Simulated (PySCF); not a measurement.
Species: C3H6F3GeN.
SMILES with atom numbers: `[CH3:1]/[N:2]=[CH:3]/[GeH2:4][C:5]([F:6])([F:7])[F:8]` (hydrogens: H9, H10, H11 on C1; H12 on C3; H13, H14 on Ge4)

Structure used (GFN2-xTB), in Å, numbered top down from 1:
```
atom  x, y, z in Å
C1     2.741    0.168    0.373
N2     1.495   -0.441    0.045
C3     0.566    0.225   -0.477
Ge4   -1.118   -0.715   -0.797
C5    -2.453    0.138    0.444
F6    -2.607    1.448    0.165
F7    -2.078    0.068    1.734
F8    -3.676   -0.412    0.372
H9     2.791    1.235    0.118
H10    2.907    0.036    1.443
H11    3.529   -0.376   -0.149
H12    0.663    1.297   -0.708
H13   -1.038   -2.158   -0.430
H14   -1.724   -0.514   -2.157
```

The closed-shell SCF was solved with PySCF and density fitting under several settings on one GFN2-xTB geometry (grid level 2 and gas phase unless stated).

```json
{"settings": "PBE0/pcSseg-1", "basis functions": "190", "SCF cycles": "12", "E (Eh)": "-2548.1712", "HOMO (eV)": "-7.37", "LUMO (eV)": "-1.02", "dipole (D)": "3.00"}
{"settings": "PBE0/def2-SVPD", "basis functions": "235", "SCF cycles": "12", "E (Eh)": "-2547.8467", "HOMO (eV)": "-7.43", "LUMO (eV)": "-1.16", "dipole (D)": "3.05"}
{"settings": "PBE0/pcSseg-1, damping 0.3 at the start, DIIS from the seventh cycle", "basis functions": "190", "SCF cycles": "15", "E (Eh)": "-2548.1712", "HOMO (eV)": "-7.37", "LUMO (eV)": "-1.02", "dipole (D)": "3.00"}
```

Estimate the row for these settings: B97-D/pcSseg-1.

```
      settings  basis functions  SCF cycles      E (Eh)  HOMO (eV)  LUMO (eV)  dipole (D)
B97-D/pcSseg-1              190          13  -2549.6995      -5.93      -1.96        2.81
```

Over all rows, what range does the HOMO–LUMO gap span?

From 3.97 eV to 6.35 eV.

And the dipole moment?

From 2.81 D (B97-D/pcSseg-1) to 3.05 D (PBE0/def2-SVPD); the largest is 1.09 times the smallest, and the median is 3.00 D.

Compare two rows with the functional PBE0: PBE0/pcSseg-1, damping 0.3 at the start, DIIS from the seventh cycle and PBE0/def2-SVPD. Which energy is lower, and by how much?

PBE0/pcSseg-1, damping 0.3 at the start, DIIS from the seventh cycle (190 functions) lies 0.3245 Eh or 204 kcal/mol below PBE0/def2-SVPD (235 functions). The smaller set gives the lower energy; the two sets aren't nested, so the variational bound doesn't order them by size.

B97-D ran without the empirical dispersion term, which would shift the total energy alone. Cycle counts include a coarse-grid stage where the run had one.

One conformer stands for the species.

Wall times with 14 atoms in the input: PBE0/pcSseg-1 NMR shielding (2 runs), 26 to 28 s each; B97-D/pcSseg-1 NMR shielding, 29 s; TDDFT PBE0/def2-SVPD, 41 s. They ran on one thread of Intel Xeon 6975P-C (where recorded). Each time covers all that its run computed. Some hosts were shared, so the times are rough.
